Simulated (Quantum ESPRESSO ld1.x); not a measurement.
ld1.x (Quantum ESPRESSO 7.5) input

```
 &input
    atom='Zn',
    iswitch=1,
    rel=2,
    dft='BLYP',
    config='[Ar] 3d10 4s1',
    cau_fact=13703.6,
    rel_dist='average',
    verbosity='high',
    lsmall=.true.,
    prefix='ld1',
    max_out_wfc=37,
    file_charge='ld1.rho',
 /
```

Command: `OMP_NUM_THREADS=1 ld1.x < ld1.in > ld1.out`

It prints (banner and zero overlaps left out):

```
     Program LD1 v.7.5 starts

     --------------------------- All-electron run ----------------------------

     dirac relativistic calculation

     atomic number is 30.00
     dft =BLYP   lsd =0 sic =0 latt =0  beta=0.20 tr2=1.0E-14
     Exchange-correlation= BLYP
                           (   1   3   1   3   0   0   0)
     mesh =2001 r(mesh) =  99.36527 a.u. xmin = -8.00 dx = 0.00800
     1 Ry =  13.60569312 eV, c = ************

     n l j   nl                  e(Ry)          e(Ha)          e(eV)
     Spin orbit split results
     1 0 0.5 1S 1( 2.00)    -692.169950664    -346.084975332  -9417.4519377
     2 0 0.5 2S 1( 2.00)     -83.922926369     -41.961463184  -1141.8295822
     2 1 0.5 2P 1( 2.00)     -74.068687786     -37.034343893  -1007.7558360
     2 1 1.5 2P 1( 4.00)     -74.068516905     -37.034258453  -1007.7535111
     3 0 0.5 3S 1( 2.00)      -9.875861643      -4.937930821   -134.3679428
     3 1 0.5 3P 1( 2.00)      -6.748389713      -3.374194856    -91.8165195
     3 1 1.5 3P 1( 4.00)      -6.748367914      -3.374183957    -91.8162229
     3 2 1.5 3D 1( 4.00)      -1.473667023      -0.736833512    -20.0502613
     3 2 2.5 3D 1( 6.00)      -1.473664350      -0.736832175    -20.0502249
     4 0 0.5 4S 1( 1.00)      -1.016934722      -0.508467361    -13.8361018
     Averaged results
     1 0     1S 1( 2.00)    -692.169950664    -346.084975332  -9417.4519377
     2 0     2S 1( 2.00)     -83.922926369     -41.961463184  -1141.8295822
     2 1     2P 1( 6.00)     -74.068573866     -37.034286933  -1007.7542861
     3 0     3S 1( 2.00)      -9.875861643      -4.937930821   -134.3679428
     3 1     3P 1( 6.00)      -6.748375181      -3.374187590    -91.8163218
     3 2     3D 1(10.00)      -1.473665419      -0.736832710    -20.0502395
     4 0     4S 1( 1.00)      -1.016934722      -0.508467361    -13.8361018

     final scf error:  7.5E-15 reached in  28 iterations

     Etot =   -3558.389539 Ry,   -1779.194769 Ha,  -48414.356076 eV

     Ekin =    3556.104556 Ry,    1778.052278 Ha,   48383.267300 eV
     Encl =   -8500.345299 Ry,   -4250.172650 Ha, -115653.089582 eV
     Eh   =    1527.792405 Ry,     763.896203 Ha,   20786.674623 eV
     Exc  =    -141.941201 Ry,     -70.970600 Ha,   -1931.208416 eV

     normalization and overlap integrals

     s(1S/1S) =  1.000000  <r> =   0.0511  <r2> =    0.0035  r(max) =   0.0336
     LC norm =  0.99999884 + SC norm =  0.00000116 =  1.00000000
     s(2S/2S) =  1.000000  <r> =   0.2298  <r2> =    0.0622  r(max) =   0.1922
     LC norm =  0.99999978 + SC norm =  0.00000022 =  1.00000000
     s(2P/2P) =  1.000000  <r> =   0.1997  <r2> =    0.0488  r(max) =   0.1536
     LC norm =  0.99999978 + SC norm =  0.00000022 =  1.00000000
     s(2P/2P) =  1.000000  <r> =   0.1997  <r2> =    0.0488  r(max) =   0.1536
     LC norm =  0.99999978 + SC norm =  0.00000022 =  1.00000000
     s(3S/3S) =  1.000000  <r> =   0.6920  <r2> =    0.5536  r(max) =   0.5986
     LC norm =  0.99999995 + SC norm =  0.00000005 =  1.00000000
     s(3P/3P) =  1.000000  <r> =   0.7183  <r2> =    0.6100  r(max) =   0.5938
     LC norm =  0.99999996 + SC norm =  0.00000004 =  1.00000000
     s(3P/3P) =  1.000000  <r> =   0.7183  <r2> =    0.6100  r(max) =   0.5938
     LC norm =  0.99999996 + SC norm =  0.00000004 =  1.00000000
     s(3D/3D) =  1.000000  <r> =   0.8933  <r2> =    1.0679  r(max) =   0.5660
     LC norm =  0.99999997 + SC norm =  0.00000003 =  1.00000000
     s(3D/3D) =  1.000000  <r> =   0.8933  <r2> =    1.0679  r(max) =   0.5660
     LC norm =  0.99999997 + SC norm =  0.00000003 =  1.00000000
     s(4S/4S) =  1.000000  <r> =   2.4378  <r2> =    6.8438  r(max) =   2.0194
     LC norm =  1.00000000 + SC norm =  0.00000000 =  1.00000000

     LC charge = 28.99999527 + SC charge =  0.00000473 = 29.00000000

     ------------------------ End of All-electron run ------------------------
```

Run on one thread of a shared host, so times are rough (Intel(R) Xeon(R) Processor @ 2.60GHz): 0.51 s of CPU time, 0.9 s wall, 28 iterations on 2001 mesh points.
